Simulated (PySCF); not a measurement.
Intended: Cl₄Si, singlet, at a GFN2-xTB geometry, B3LYP/pcseg-1 (PySCF).

Here is a job for PySCF.
```python
from pyscf import gto, scf, dft

mol = gto.Mole()
mol.atom = '''
Si
Cl 1 2.014282
Cl 1 2.014282 2 109.471221
Cl 1 2.014282 3 109.471221 2 120.000000
Cl 1 2.014282 4 109.471221 3 -120.000000
'''
mol.basis = 'pcseg-1'
mol.verbose = 4
mol.build()

mf = dft.RKS(mol)
mf.xc = 'b3lyp'
mf.grids.level = 0
mf.kernel()
```

What the program printed (banner, timings and long lists left out):

```
PySCF version 2.14.0

[INPUT] verbose = 4
[INPUT] num. atoms = 5
[INPUT] num. electrons = 82
[INPUT] charge = 0
[INPUT] spin (= nelec alpha-beta = 2S) = 0
[INPUT] symmetry False subgroup None
[INPUT] Mole.unit = angstrom
[INPUT] Symbol           X                Y                Z      unit          X                Y                Z       unit  Magmom
[INPUT]  1 Si     0.000000000000   0.000000000000   0.000000000000 AA    0.000000000000   0.000000000000   0.000000000000 Bohr   0.0
[INPUT]  2 Cl     2.014282000000   0.000000000000   0.000000000000 AA    3.806441317641   0.000000000000   0.000000000000 Bohr   0.0
[INPUT]  3 Cl    -0.671427345448   0.000000000000   1.899083277613 AA   -1.268813795441   0.000000000000   3.588747282429 Bohr   0.0
[INPUT]  4 Cl    -0.671427321218  -1.644654362315  -0.949541655939 AA   -1.268813749653  -3.107946314346  -1.794373673591 Bohr   0.0
[INPUT]  5 Cl    -0.671427321218   1.644654377153  -0.949541630240 AA   -1.268813749653   3.107946342385  -1.794373625026 Bohr   0.0

nuclear repulsion = 529.064718313978
number of shells = 15
number of NR pGTOs = 220
number of NR cGTOs = 90
basis = pcseg-1
ecp = {}

******** <class 'pyscf.dft.rks.RKS'> ********
method = RKS
initial guess = minao
damping factor = 0
level_shift factor = 0
DIIS = <class 'pyscf.scf.diis.CDIIS'>
diis_start_cycle = 1
diis_space = 8
diis_damp = 0
SCF conv_tol = 1e-09
SCF conv_tol_grad = None
SCF max_cycles = 50
direct_scf = True
direct_scf_tol = 1e-13
XC library pyscf.dft.libxc version 7.1.2
    S. Lehtola, C. Steigemann, M. J. T. Oliveira, and M. A. L. Marques,  SoftwareX 7, 1–5 (2018)
XC functionals = b3lyp
    P. J. Stephens, F. J. Devlin, C. F. Chabalowski, and M. J. Frisch,  J. Phys. Chem. 98, 11623 (1994)
radial grids:
    Treutler-Ahlrichs [JCP 102, 346 (1995); DOI:10.1063/1.469408] (M4) radial grids

becke partition: Becke, JCP 88, 2547 (1988); DOI:10.1063/1.454033
pruning grids: <function nwchem_prune>
grids dens level: 0
symmetrized grids: False
atomic radii adjust function: <function treutler_atomic_radii_adjust>
small_rho_cutoff = 0
Set gradient conv threshold to 3.16228e-05
Initial guess from minao.
tot grids = 8120
init E= -2131.12171110993
  HOMO = -0.359675389888883  LUMO = -0.0448553088815038  gap/eV = 8.56669
cycle= 1 E= -2130.40609536598  delta_E= 0.716  |g|= 0.448  |ddm|= 2.83
  HOMO = -0.337713630498318  LUMO = -0.0682050026999339  gap/eV = 7.33370
cycle= 2 E= -2130.34745529126  delta_E= 0.0586  |g|= 0.648  |ddm|=  1.5
  HOMO = -0.34209690156715  LUMO = -0.0316960572251022  gap/eV = 8.44644
cycle= 3 E= -2130.46698360103  delta_E= -0.12  |g|= 0.0421  |ddm|= 0.873
  HOMO = -0.348585353789958  LUMO = -0.0371844224417457  gap/eV = 8.47365
cycle= 4 E= -2130.46745367491  delta_E= -0.00047  |g|= 0.00936  |ddm|= 0.0655
  HOMO = -0.346945593567281  LUMO = -0.0350470760304071  gap/eV = 8.48719
cycle= 5 E= -2130.46748021856  delta_E= -2.65e-05  |g|= 0.000837  |ddm|= 0.0164
  HOMO = -0.347118102492322  LUMO = -0.0352369933533465  gap/eV = 8.48672
cycle= 6 E= -2130.46748044473  delta_E= -2.26e-07  |g|= 7.82e-05  |ddm|= 0.00182
  HOMO = -0.347107560499849  LUMO = -0.0352254848747757  gap/eV = 8.48674
cycle= 7 E= -2130.46748044663  delta_E= -1.9e-09  |g|= 8.05e-06  |ddm|= 0.000125
  HOMO = -0.347107885313525  LUMO = -0.0352264280766075  gap/eV = 8.48673
cycle= 8 E= -2130.46748044664  delta_E= -1.27e-11  |g|= 2.89e-06  |ddm|= 1.46e-05
  HOMO = -0.347107877379227  LUMO = -0.0352264443495349  gap/eV = 8.48673
Extra cycle  E= -2130.46748044665  delta_E= -5.46e-12  |g|= 3.35e-06  |ddm|= 9.9e-06
converged SCF energy = -2130.46748044665
```

Question: Find the mistake and give the fix.

Answer: grids.level = 0 is too coarse. The run ends without an error, but with the wrong result: -2130.46748 Eh against -2130.48617 Eh for the correct input (11.73 kcal/mol). Signs: electrons on the grid 82.007 in place of 82.000. Mend: leave the default.
```diff
 mf.xc = 'b3lyp'
-mf.grids.level = 0
 mf.kernel()
```
